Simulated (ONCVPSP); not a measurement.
## Building the ONCV potential for Po (Z = 84) (LDA (Perdew-Wang 92), scalar-relativistic).

polonium (Po), optimised norm-conserving Vanderbilt (ONCV), made with ONCVPSP 4.0.1 (LDA (Perdew-Wang 92), scalar-relativistic). Core [Kr] 4d10 4f14 5s2, reference 5p6 5d10 6s1.5 6p4.5. Waves: 6s: rc 1.50 bohr, ncon 3, nbas 7, qcut 3.6 1/bohr, 2 projectors, debl 0.7 Ha; 5p+6p: rc 1.20 bohr, ncon 4, nbas 8, qcut 10.7 1/bohr, 2 projectors; 5d: rc 1.50 bohr, ncon 5, nbas 10, qcut 9.2 1/bohr, 1 projector. Local part: polynomial inside 0.95 bohr (lpopt 4, dvloc0 -1 Ha). Core correction: polynomial model core, fcfact 0.4.

All-electron outer shells of the reference configuration (LDA (PZ), scalar-relativistic, ld1.x):

| shell | level (eV) | outermost node (bohr) | outermost maximum (bohr) |
| --- | --- | --- | --- |
| 4f | -174.36 | – | 0.34 |
| 5s | -172.98 | 0.43 | 0.76 |
| 5p | -107.12 | 0.47 | 0.83 |
| 5d | -34.12 | 0.50 | 0.99 |
| 6s | -17.70 | 0.96 | 1.77 |
| 6p | -6.13 | 1.10 | 2.27 |

Q: Estimate the cutoffs (Ha) at which the residual kinetic energy of the hardest occupied pseudo-wave falls to 1 and 0.1 mHa per electron.

A: 46 Ha and 73 Ha.

Q: What does a ghost test show?

A: Ghosts flagged at negative energy: s at -152.4 eV; GHOST(+) flagged for s at 226.2 eV. A true bound ghost makes a file unfit for plane-wave use.

Q: Tests: 5p6 5d10 6s2 6p4; 5p6 5d10 6s2 6p3; 5p6 5d10 6s2 6p2; 5p5 5d10 6s2 6p4. Which has the largest error in its energy relative to the reference configuration, and how large is it?

A: 5p5 5d10 6s2 6p4, with -272 meV (all-electron minus pseudo) on +108.15 eV.

Time and hardware: the ONCVPSP run behind this needed 3.5 s (wall time) on one thread (processor not recorded).
